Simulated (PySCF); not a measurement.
Computed at M06-2X/def2-TZVP // PBE0-D3(BJ)/def2-SVP with PySCF (density fitting, grid level 3). Enthalpies at 298.15 K use unscaled GFN2-xTB harmonic frequencies. These were taken at the GFN2-xTB minima.

Task: Rank by C–H bond dissociation enthalpy (kJ/mol), weakest such bond computed, lowest first.
A. allyl vinyl ether, `C=CCOC=C` (C5H8O)
B. `CO[SiH2]OC` (C2H8O2Si)
C. 1,2-dichloro-2-fluoropropane, `C[C@](F)(Cl)CCl` (C3H5Cl2F)
D. `C[SiH2]O[SiH2]C` (C2H10OSi2)

Result: A (346), B (396), C (407), D (418).

Sites or products: 1,2-dichloro-2-fluoropropane: `C[C@](F)(Cl)[CH]Cl` + H•; `CO[SiH2]OC` (C2H8O2Si): `[CH2]O[SiH2]OC` + H•; allyl vinyl ether: `C=C[CH]OC=C` + H•; `C[SiH2]O[SiH2]C` (C2H10OSi2): `[CH2][SiH2]O[SiH2]C` + H•.

Others at the same level:
| molecule | C–H bond dissociation enthalpy (kJ/mol), weakest such bond computed |
| --- | --- |
| diethylsilane, `CC[SiH2]CC` (C4H12Si) | 399 |
| ethylgermane, `C[CH2][GeH3]` (C2H8Ge) | 404 |
| `CC(C)(C)CF` (C5H11F) | 413 |
| 870-26-8, `C[SiH2][SiH2]C` (C2H10Si2) | 415 |
| 1,1,1-trifluoropropane, `CCC(F)(F)F` (C3H5F3) | 419 |

Cost: 9 timed runs behind this (inputs of 11 to 17 atoms) needed 3.2 to 15 min of wall time each (median 8.6 min), on one thread of various AMD EPYC, Arm Neoverse and Intel Xeon processors. The hosts were shared, so the times are rough.
